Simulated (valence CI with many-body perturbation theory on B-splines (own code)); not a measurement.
Cm⁹¹⁺: electric-dipole lines

Calculated by configuration interaction combined with many-body perturbation theory (CI+MBPT): three valence electrons over a frozen Dirac-Fock core [He], radial functions for each j: 11 s, 11 p, 9 d, 7 f, 5 g, 2 h, 1 i, with the one-electron correlation potential Σ1 (screened to all orders), the two-electron term Σ2, the three-electron term Σ3, Breit, model QED; selected single and double excitations, second order for the rest (own B-spline code, finite nucleus).

No measured spectrum was set against this ion. As an estimate, large intervals hold to a few tenths of a per cent, small ones and those within an open d or f shell to about a per cent.

Lines 51 to 100 of 255 in falling wavelength, among levels below 227020 × 10³ cm⁻¹, chosen from the strongest by gf and those to the six lowest levels. Wavelengths and rates use the calculated energies. Electric multipoles are in the length gauge, E1 and E2 with the static RPA response of the core. Weak lines are less certain than strong ones. Lines between different terms over intervals too small for the method are left out, as are lines whose strength nearly cancels. The highest levels of a list are the least certain.

Levels are named by their leading jj configuration (3d3/2^4 stands for four electrons in 3d with j = 3/2), which in mixed levels can hold well under half, so a name can repeat and another be missing. Letters in brackets count levels of one name in rising energy.

```tsv
λ vac (nm)	Upper	Lower	A (s⁻¹)	S (a.u.)
0.7616	(2p1/2^2 3p3/2) J=3/2	(2p1/2^2 3s) J=1/2	1.54e+13	1.34e-02
0.7611	(2s^2 3p3/2) J=3/2	(2s^2 3s) J=1/2	2.35e+13	2.04e-02
0.7608	(2s 2p1/2 3p3/2) J=5/2	(2s 2p1/2 3s) J=3/2	2.31e+13	3.01e-02
0.7565	(2s 2p1/2 3p3/2) J=3/2 [b]	(2s 2p1/2 3s) J=3/2	1.08e+13	9.21e-03
0.7564	(2s 2p3/2 3p3/2) J=3/2 [b]	(2s 2p3/2 3s) J=1/2	1.33e+13	1.13e-02
0.7563	(2p1/2 2p3/2 3p3/2) J=5/2 [b]	(2p1/2 2p3/2 3s) J=5/2	1.05e+13	1.34e-02
0.7531	(2s 2p3/2 3p3/2) J=1/2 [b]	(2s 2p3/2 3s) J=1/2	1.91e+13	8.05e-03
0.7491	(2s 2p3/2 3p3/2) J=5/2 [a]	(2s 2p3/2 3s) J=5/2	1.31e+13	1.64e-02
0.2369	(2s 2p1/2 4s) J=1/2 [a]	(2s 2p1/2 3p3/2) J=3/2 [a]	2.54e+14	3.33e-03
0.2368	(2s 2p1/2 4s) J=3/2	(2s 2p1/2 3p3/2) J=5/2	1.85e+14	4.84e-03
0.2367	(2s^2 4s) J=1/2	(2s^2 3p3/2) J=3/2	2.73e+14	3.57e-03
0.2305	(2s 2p3/2^2) J=5/2	(2s^2 2p3/2) J=3/2	4.49e+13	1.63e-03
0.2289	(2p1/2 2p3/2^2) J=3/2	(2s 2p1/2 2p3/2) J=1/2	1.15e+14	2.73e-03
0.2288	(2p1/2 2p3/2^2) J=3/2	(2s 2p1/2 2p3/2) J=3/2 [b]	1.38e+13	3.27e-04
0.2280	(2p1/2 2p3/2^2) J=5/2	(2s 2p1/2 2p3/2) J=3/2 [b]	1.42e+14	4.99e-03
0.2272	(2p1/2 2p3/2 3d5/2) J=5/2 [a]	(2s 2p1/2 3d5/2) J=5/2 [b]	6.23e+13	2.16e-03
0.2271	(2p1/2 2p3/2 3p3/2) J=7/2	(2s 2p1/2 3p3/2) J=5/2	1.21e+14	5.60e-03
0.2270	(2p1/2 2p3/2 3s) J=3/2 [b]	(2s 2p1/2 3s) J=1/2 [b]	1.07e+14	2.48e-03
0.2270	(2p3/2^3) J=3/2	(2s 2p3/2^2) J=3/2	2.86e+14	6.60e-03
0.2268	(2p1/2 2p3/2 3d5/2) J=9/2	(2s 2p1/2 3d5/2) J=7/2	9.08e+13	5.23e-03
0.2267	(2p1/2 2p3/2 3d3/2) J=5/2 [a]	(2s 2p1/2 3d3/2) J=5/2	7.51e+13	2.59e-03
0.2265	(2p1/2 2p3/2 3d5/2) J=5/2 [a]	(2s 2p1/2 3d5/2) J=7/2	6.49e+13	2.23e-03
0.2265	(2s^2 4p3/2) J=3/2	(2s^2 3d5/2) J=5/2	9.78e+13	2.24e-03
0.2261	(2p1/2 2p3/2 3d3/2) J=5/2 [b]	(2s 2p1/2 3d3/2) J=3/2 [b]	1.06e+14	3.65e-03
0.2261	(2p1/2 2p3/2 3d3/2) J=7/2	(2s 2p1/2 3d3/2) J=5/2	1.10e+14	5.00e-03
0.2261	(2p1/2 2p3/2 3p1/2) J=5/2	(2s 2p1/2 3p1/2) J=3/2	1.41e+14	4.81e-03
0.2261	(2s 2p3/2 3d5/2) J=7/2 [b]	(2s^2 3d5/2) J=5/2	1.17e+14	5.33e-03
0.2260	(2s 2p3/2 3p3/2) J=5/2 [b]	(2s^2 3p3/2) J=3/2	1.84e+14	6.29e-03
0.2260	(2p1/2 2p3/2 3d5/2) J=7/2 [a]	(2s 2p1/2 3d5/2) J=5/2 [a]	7.19e+13	3.28e-03
0.2260	(2p1/2 2p3/2 3p1/2) J=3/2 [b]	(2s 2p1/2 3p1/2) J=1/2 [b]	1.40e+14	3.18e-03
0.2260	(2p1/2 2p3/2 3p3/2) J=5/2 [a]	(2s 2p1/2 3p3/2) J=3/2 [a]	9.78e+13	3.34e-03
0.2255	(2s 2p3/2 3d3/2) J=3/2 [b]	(2s^2 3d3/2) J=3/2	1.84e+14	4.16e-03
0.2254	(2s 2p3/2 3d3/2) J=5/2 [b]	(2s^2 3d3/2) J=3/2	1.48e+14	5.01e-03
0.2254	(2p1/2 2p3/2 3s) J=5/2	(2s 2p1/2 3s) J=3/2	1.39e+14	4.70e-03
0.2254	(2s 2p3/2 3p1/2) J=1/2	(2s^2 3p1/2) J=1/2	1.93e+14	2.18e-03
0.2253	(2p1/2 2p3/2 3p3/2) J=5/2 [b]	(2s 2p1/2 3p3/2) J=3/2 [b]	6.34e+13	2.15e-03
0.2253	(2p1/2 2p3/2 3d5/2) J=7/2 [b]	(2s 2p1/2 3d5/2) J=7/2	7.23e+13	3.27e-03
0.2253	(2s 2p3/2 3p1/2) J=3/2 [b]	(2s^2 3p1/2) J=1/2	1.89e+14	4.27e-03
0.2253	(2s 2p3/2 3s) J=1/2	(2s^2 3s) J=1/2	1.94e+14	2.19e-03
0.2251	(2s 2p3/2 3d5/2) J=5/2 [b]	(2s^2 3d5/2) J=5/2	1.74e+14	5.87e-03
0.2251	(2p1/2 2p3/2 3d3/2) J=3/2 [a]	(2s 2p1/2 3d3/2) J=3/2 [a]	1.07e+14	2.42e-03
0.2249	(2s 2p3/2 3p3/2) J=3/2 [b]	(2s^2 3p3/2) J=3/2	1.84e+14	4.13e-03
0.2248	(2s 2p1/2 2p3/2) J=3/2 [b]	(2s^2 2p1/2) J=1/2	1.89e+14	4.25e-03
0.2248	(2s 2p3/2 3d5/2) J=3/2 [b]	(2s^2 3d5/2) J=5/2	1.27e+14	2.86e-03
0.2248	(2s 2p1/2 2p3/2) J=1/2	(2s^2 2p1/2) J=1/2	1.98e+14	2.22e-03
0.2247	(2s 2p3/2 3s) J=3/2 [b]	(2s^2 3s) J=1/2	1.82e+14	4.07e-03
0.2246	(2p1/2 2p3/2 3s) J=3/2 [a]	(2s 2p1/2 3s) J=1/2 [a]	1.15e+14	2.56e-03
0.2245	(2p1/2^2 2p3/2) J=3/2	(2s 2p1/2^2) J=1/2	1.42e+14	3.17e-03
0.2243	(2p1/2 2p3/2^2) J=1/2	(2s 2p1/2 2p3/2) J=3/2 [b]	2.00e+14	2.22e-03
0.2241	(2p1/2 2p3/2^2) J=3/2	(2s 2p1/2 2p3/2) J=5/2	1.53e+13	3.40e-04
```

The run behind this took 2.6 min of wall time on one thread of Arm Neoverse V1. The host was shared with other jobs.
